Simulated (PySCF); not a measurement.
Isomers of C4H9FGe.

All values: B3LYP/def2-SVPD (PySCF) at PBE0-D3(BJ)/def2-SVP geometries, gas phase, one conformer each. Core orbitals are frozen in the response; Δα² is half the sum of the squared differences of the principal polarisabilities. The calculation is non-relativistic, for germanium too.

Task: Rank by polarisability anisotropy Δα, lowest first.
A. `[CH3:1][Ge@H:2]1[CH2:3][C@H:4]([F:5])[CH2:6]1` with C1–Ge2–C3–C4 132°, Ge2–C3–C4–F5 90°, C3–C4–C6–Ge2 24°, C1–Ge2–C6–C4 -132°
B. `[CH3:1][Ge@H:2]1[CH2:3][C@@H:4]([F:5])[CH2:6]1` with C1–Ge2–C3–C4 93°, Ge2–C3–C4–F5 -89°, C3–C4–C6–Ge2 -24°, C1–Ge2–C6–C4 -92°
C. `[F:1][C@@H:2]1[CH2:3][CH2:4][CH2:5][GeH2:6]1` with F1–C2–C3–C4 -74°, C2–C3–C4–C5 -54°, C3–C4–C5–Ge6 36°, C4–C5–Ge6–C2 -11°

Result: C (2.27 Å³), B (2.53 Å³), A (3.06 Å³).

Task: Rank by dipole moment, highest first.
A. `[F:1][C@@H:2]1[CH2:3][CH2:4][CH2:5][GeH2:6]1` with F1–C2–C3–C4 -74°, C2–C3–C4–C5 -54°, C3–C4–C5–Ge6 36°, C4–C5–Ge6–C2 -11°
B. `[CH3:1][Ge@H:2]1[CH2:3][C@H:4]([F:5])[CH2:6]1` with C1–Ge2–C3–C4 132°, Ge2–C3–C4–F5 90°, C3–C4–C6–Ge2 24°, C1–Ge2–C6–C4 -132°
C. `[CH3:1][Ge@H:2]1[CH2:3][C@@H:4]([F:5])[CH2:6]1` with C1–Ge2–C3–C4 93°, Ge2–C3–C4–F5 -89°, C3–C4–C6–Ge2 -24°, C1–Ge2–C6–C4 -92°

Result: B (2.43 D), A (1.88 D), C (1.40 D).

All values together:

```json
{"SMILES": "F[C@@H]1CC[CH2][GeH2]1", "μ (D)": "1.88", "HOMO (eV)": "-7.55", "LUMO (eV)": "0.16", "α (Å³)": "11.58", "Δα (Å³)": "2.27", "ΔSCF removal energy (eV)": "9.70"}
{"SMILES": "[CH3][Ge@H]1[CH2][C@H](F)[CH2]1", "μ (D)": "2.43", "HOMO (eV)": "-7.62", "LUMO (eV)": "0.27", "α (Å³)": "11.71", "Δα (Å³)": "3.06", "ΔSCF removal energy (eV)": "9.69"}
{"SMILES": "[CH3][Ge@H]1[CH2][C@@H](F)[CH2]1", "μ (D)": "1.40", "HOMO (eV)": "-7.61", "LUMO (eV)": "0.29", "α (Å³)": "11.68", "Δα (Å³)": "2.53", "ΔSCF removal energy (eV)": "9.69"}
{"SMILES": "F[C@H]1C[CH2][GeH2][CH2]1", "μ (D)": "1.78", "HOMO (eV)": "-7.86", "LUMO (eV)": "0.13", "α (Å³)": "11.51", "Δα (Å³)": "2.24", "ΔSCF removal energy (eV)": "10.00"}
{"SMILES": "C[C@@H]1[GeH2][CH2][C@H]1F", "μ (D)": "1.83", "HOMO (eV)": "-7.52", "LUMO (eV)": "-0.10", "α (Å³)": "11.77", "Δα (Å³)": "2.37", "ΔSCF removal energy (eV)": "9.66"}
```

Conformers: `[F:1][C@@H:2]1[CH2:3][CH2:4][CH2:5][GeH2:6]1` with F1–C2–C3–C4 -74°, C2–C3–C4–C5 -54°, C3–C4–C5–Ge6 36°, C4–C5–Ge6–C2 -11°; `[CH3:1][Ge@H:2]1[CH2:3][C@H:4]([F:5])[CH2:6]1` with C1–Ge2–C3–C4 132°, Ge2–C3–C4–F5 90°, C3–C4–C6–Ge2 24°, C1–Ge2–C6–C4 -132°; `[CH3:1][Ge@H:2]1[CH2:3][C@@H:4]([F:5])[CH2:6]1` with C1–Ge2–C3–C4 93°, Ge2–C3–C4–F5 -89°, C3–C4–C6–Ge2 -24°, C1–Ge2–C6–C4 -92°; `[F:1][C@H:2]1[CH2:3][CH2:4][GeH2:5][CH2:6]1` with F1–C2–C3–C4 65°, C2–C3–C4–Ge5 35°, C3–C4–Ge5–C6 -10°, C4–Ge5–C6–C2 -16°; `[CH3:1][C@@H:2]1[GeH2:3][CH2:4][C@H:5]1[F:6]` with C1–C2–Ge3–C4 -96°, C2–Ge3–C4–C5 -19°, Ge3–C4–C5–F6 -90°, C1–C2–C5–C4 91°.

Run times: 5 timed runs behind this (TDDFT B3LYP/def2-SVPD; inputs of 15 atoms) took 2.6 to 6.6 min of wall time each (median 3.4 min), on one thread of various Arm Neoverse processors. The hosts were shared, so the times are rough.
